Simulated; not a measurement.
Results of a calculation; reference values are marked as such.
U, 92 electrons, occupied as [Rn] 5f3 6d1 7s1 7p1 (not the ground configuration).

Code: a radial shooting solver on a logarithmic mesh with Libxc functionals. Model: Dirac Kohn-Sham, PBE, spin-unpolarised, spherical densities, finite nucleus; open shells fill j = l - 1/2 first; Fermi nuclear charge, rms radius 5.8571 fm.

Energy parts (eV):
part                       energy
total                  -763682.69
kinetic                 933783.77
electron-nucleus      -1969361.33
Hartree                 284911.86
exchange-correlation    -13017.00

Orbitals (lengths in bohr, moments of r in powers of bohr; <r^-3> diverges for s and p1/2; r(90%) holds 90 % of the orbital's charge):
orbital	occ.	eigenvalue (eV)	<1/r>	r(90%)	<r^-3>	<r^4>
1s1/2	2	-115645.9	122.4	0.0253	-	1.964e-07
2s1/2	2	-21600.44	30.96	0.0895	-	0.00002664
2p1/2	2	-20851.28	30.95	0.0775	-	0.00001520
2p3/2	4	-17024.60	22.79	0.0910	35330	0.00002871
3s1/2	2	-5452.955	11.27	0.217	-	0.0009473
3p1/2	2	-5107.200	11.19	0.209	-	0.0008021
3p3/2	4	-4225.585	9.030	0.235	8763	0.001275
3d3/2	4	-3669.542	8.934	0.210	1559	0.0008071
3d5/2	6	-3490.601	8.498	0.217	1200	0.0009216
4s1/2	2	-1389.516	4.831	0.459	-	0.01924
4p1/2	2	-1232.735	4.724	0.462	-	0.01957
4p3/2	4	-1002.919	3.983	0.513	2310	0.02984
4d3/2	4	-750.9512	3.802	0.521	385.4	0.03136
4d5/2	6	-708.6661	3.650	0.536	288.7	0.03525
4f5/2	6	-377.6241	3.382	0.546	71.15	0.03777
4f7/2	8	-366.6102	3.325	0.554	66.59	0.03998
5s1/2	2	-308.7721	2.141	0.943	-	0.3497
5p1/2	2	-247.8045	2.030	0.990	-	0.4205
5p3/2	4	-193.5255	1.756	1.10	543.5	0.6472
5d3/2	4	-103.8403	1.533	1.26	74.70	1.111
5d5/2	6	-95.7919	1.476	1.31	55.16	1.266
5f5/2	3	-4.3734	0.9183	2.42	5.678	19.33
5f7/2	0	-3.5488	0.8901	2.53	5.123	24.06
6s1/2	2	-48.2199	0.9016	2.10	-	8.528
6p1/2	2	-30.6475	0.7970	2.38	-	14.02
6p3/2	4	-21.8168	0.6819	2.74	84.53	24.55
6d3/2	1	-3.2976	0.4203	4.87	5.007	251.7
6d5/2	0	-2.7835	0.3937	5.23	3.405	334.0
7s1/2	1	-4.7632	0.3119	5.89	-	517.9
7p1/2	1	-2.0454	0.2359	7.87	-	1651
7p3/2	0	-1.4350	0.2013	9.18	5.746	3045

The highest occupied level is 7p1/2 at -2.045 eV. The configuration is held as typed, so some empty levels lie below it. The electron density at the nucleus is 6.135e+06 e/bohr^3. The density falls to 0.001 e/bohr^3 at r = 5.51 bohr. Summed over all electrons, <r^2> = 115.7 bohr^2, which gives a Langevin (diamagnetic) susceptibility term of -91.6 x 10^-6 cm^3/mol.

Time and hardware: the run behind this took 0.2 s on one thread of Arm Neoverse V2. The host was shared with other jobs.
